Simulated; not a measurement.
Job for the program: R-r2SCAN/def2-TZVPP on AsBH6 (SMILES B.[AsH3]), atoms moved off the minimum.

Input:
```yaml
crystal:
  periodic: [false, false, false]
  atoms:
    - {symbol: B, position_ang: [0.67455734, 1.41707896, 0.84959359]}
    - {symbol: H, position_ang: [1.71674732, 1.30283420, 1.08777843]}
    - {symbol: H, position_ang: [0.34783924, 2.38846875, 0.20210684]}
    - {symbol: H, position_ang: [0.06606065, 1.16539775, 1.90895552]}
    - {symbol: As, position_ang: [-0.21576072, -0.25021519, -0.07492543]}
    - {symbol: H, position_ang: [0.45199975, -0.64970863, -1.44494950]}
    - {symbol: H, position_ang: [-1.71511455, -0.27337439, -0.47932262]}
    - {symbol: H, position_ang: [-0.03506512, -1.73805096, 0.40770784]}
basis:
  gaussian:
    orbitals: def2-TZVPP
hamiltonian:
  xc: {name: r2SCAN}
scf: {lower_state_search: off}
output: {forces: true}
```

Give the final energy of this run.

-2264.2475 hartree.
